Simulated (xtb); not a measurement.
C$_{2}$H$_{6}$Te, charge -1, doublet, at the geometry of the source list (a state made from the parent by changing its charge; the spin is typed, not shown lowest). Base run: GFN1-xTB in xtb 6.7.1.

xtb was given this input:
```
$ xtb mol.xyz --gfn 1 --chrg -1 --uhf 1 --json

# file mol.xyz
9

C      1.58710000    -0.09640000     0.02730000
Te     0.06580000     0.68660000    -1.30570000
C     -1.58550000     0.10180000    -0.03050000
H      2.04770000    -0.97560000    -0.40480000
H      2.34410000     0.65480000     0.20250000
H      1.12590000    -0.36030000     0.96760000
H     -1.21530000    -0.55540000     0.74240000
H     -2.32110000    -0.42430000    -0.62090000
H     -2.04860000     0.96880000     0.42210000
```

Each row names what was changed in the base input (with any setting that the change needs).

```tsv
change	ΔE vs base (eV)	SCF cycles
base	0.00	9
charge = 0; multiplicity = 3	6.73	9
charge = -1; multiplicity = 6	13.60	16
charge = 1; multiplicity = 2	16.64	9
charge = -1; multiplicity = 4	4.44	9
charge = 0; multiplicity = 1	2.86	8
charge = -2; multiplicity = 1	3.33	11
```

All states are at the same geometry, so the differences are vertical. In GFN-xTB differences between charges lack an empirical shift and aren't ionisation energies, and spin states lack spin polarisation.
